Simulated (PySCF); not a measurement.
## ²⁹Si chemical shifts

PySCF calculation with GIAO PBE0/pcSseg-1 shieldings and coordinates at the GFN2-xTB level; no relativistic terms, gas phase, averaged over atoms made equivalent by symmetry, fast rotation or ring inversion, single conformer.

Shieldings were converted by a linear fit to measured shifts: ²⁹Si (scatter 8.9 ppm rms, 25.8 ppm with the 6 outliers that the fit left out vs TMS, solution or neat liquid). A few per cent of atoms miss by over 2 rms, more outside the fitted compound classes.

Task: Give the ²⁹Si shifts of `C#C[Si@]1(C)C[C@@H](C(=O)O)C1`, `CC#C[SiH2]O[SiH2]C1CC1`, `C=CC[C@]1([SiH3])C=CO[SiH2]1`, `[SiH3]OC1=C[SiH2][C@H]2C[C@@H]1C2`, `CC1=CC[C@@H]2[SiH2]O[SiH2][C@H]12`.

Result: 
```csv
compound,environment,δ (ppm)
C#C[Si@]1(C)C[C@@H](C(=O)O)C1,"silicon bonded to 4 C, in a 4-membered ring",-19.8
[CH3:1][C:2]#[C:3][SiH2:4][O:5][SiH2:6][CH:7]1[CH2:8][CH2:9]1,"Si6: silicon bonded to C, O, 2 H",-20.1
[CH3:1][C:2]#[C:3][SiH2:4][O:5][SiH2:6][CH:7]1[CH2:8][CH2:9]1,"Si4: silicon bonded to C, O, 2 H",-53.8
[CH2:1]=[CH:2][CH2:3][C@:4]1([SiH3:5])[CH:6]=[CH:7][O:8][SiH2:9]1,"Si9: silicon bonded to C, O, 2 H, in a 5-membered ring",3.4
[CH2:1]=[CH:2][CH2:3][C@:4]1([SiH3:5])[CH:6]=[CH:7][O:8][SiH2:9]1,"Si5: silicon bonded to C, 3 H",-61.8
[SiH3:1][O:2][C:3]1=[CH:4][SiH2:5][C@H:6]2[CH2:7][C@@H:8]1[CH2:9]2,"Si1: silicon bonded to O, 3 H",-44.9
[SiH3:1][O:2][C:3]1=[CH:4][SiH2:5][C@H:6]2[CH2:7][C@@H:8]1[CH2:9]2,"Si5: silicon bonded to 2 C, 2 H, in a 6-membered ring",-46.1
[CH3:1][C:2]1=[CH:3][CH2:4][C@@H:5]2[SiH2:6][O:7][SiH2:8][C@H:9]12,"Si6: silicon bonded to C, O, 2 H, in a 5-membered ring",-0.8
[CH3:1][C:2]1=[CH:3][CH2:4][C@@H:5]2[SiH2:6][O:7][SiH2:8][C@H:9]12,"Si8: silicon bonded to C, O, 2 H, in a 5-membered ring",-4.9
```

Cost: 5 timed runs behind this (PBE0/pcSseg-1 NMR shielding; inputs of 20 to 21 atoms) took 46 s to 2.8 min of wall time each (median 88 s), on one thread of various Arm Neoverse and Intel Xeon processors (where recorded). Some hosts were shared with other jobs, which can slow a run.
